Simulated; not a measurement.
Reaction (ligand exchange at the In–O bond): `C[O][In]([SH])[Cl]` + `CNC` → `C[N](C)[In]([SH])[Cl]` + CH₃OH

Program: an electronic-structure code. Geometries: PBE0-D4/def2-TZVP. ΔE: electronic, gas phase. CCSD(T)/CBS adds triple-zeta CCSD(T) − MP2 to the extrapolated MP2 energy (def2 sets, frozen cores). This one scheme is used for every species. DFT in def2-TZVPP. B3LYP here is the variant with VWN-RPA as its local correlation; programs differ in this. Elements past krypton have def2 core potentials. For In outer-core shells are correlated without core-valence functions, which leaves a few kJ/mol of doubt a bond. Each species was taken in one conformer, which may not be the lowest.

| level | ΔE (kcal/mol) | difference from CCSD(T)/CBS |
| --- | --- | --- |
| r2SCAN-D4 | 4.1 | 2.0 |
| PBE0-D4 | 2.8 | 0.7 |
| B3LYP-D4 | 3.6 | 1.5 |
| B2PLYP | 4.0 | 1.9 |
| PBE | 4.5 | 2.4 |
| r2SCAN | 4.4 | 2.3 |
| PBE0 | 3.7 | 1.6 |
| B3LYP | 5.2 | 3.1 |
| HF/def2-TZVPP | 5.8 | 3.7 |
| SCS-MP2/def2-TZVPP | 2.2 | 0.1 |
| CCSD/def2-TZVPP | 2.5 | 0.4 |
| CCSD(T)/def2-TZVPP | 2.2 | 0.1 |
| MP2/def2-QZVPP | 1.1 | -1.0 |
| HF/CBS(def2) | 5.9 | 3.8 |
| MP2/CBS(def2) | 1.0 | -1.1 |
| CCSD/CBS(def2) | 2.4 | 0.3 |
| CCSD(T)/CBS | 2.1 | 0 |

Largest T1 diagnostic among the species: 0.015.

The D4 term adds −1.6 kcal/mol with B3LYP and −0.9 kcal/mol with PBE0; it sums over pairs of atoms, weighted by their polarisabilities, and B3LYP, whose exchange is more repulsive, gets the larger term. From PBE to PBE0 (25 % exact exchange), in def2-TZVPP and without D4, ΔE moves by −0.8 kcal/mol. In def2-TZVPP, CCSD(T) changes the Hartree–Fock value by −3.6 kcal/mol (the triples alone add −0.3 kcal/mol) and MP2 changes it by −4.7 kcal/mol.

CCSD(T)/CBS has its own doubt, a few kJ/mol and more with outer-core shells, so smaller differences from it don't rank the levels.

Wall times of runs on species here (6 to 13 atoms): PBE0-D4/def2-TZVPP single point (4 runs), 1.2 to 6 s each on 2 to 4 threads, plus one NVIDIA H100 GPU for one of the runs; B3LYP-D4/def2-TZVPP single point (4 runs), 1.6 to 10 s each on 2 to 4 threads, plus one NVIDIA H100 GPU for one of the runs; PBE0-D4/def2-TZVP relaxation (4 runs), 6 s to 1.9 min each on 2 to 4 threads, plus one NVIDIA H100 GPU for one of the runs; CCSD(T)/def2-QZVPP single point, 87 s on 2 threads. They ran on AMD EPYC 7R13 or Arm Neoverse V2 (where recorded). Some hosts and some GPUs were shared, and the program was a development build.
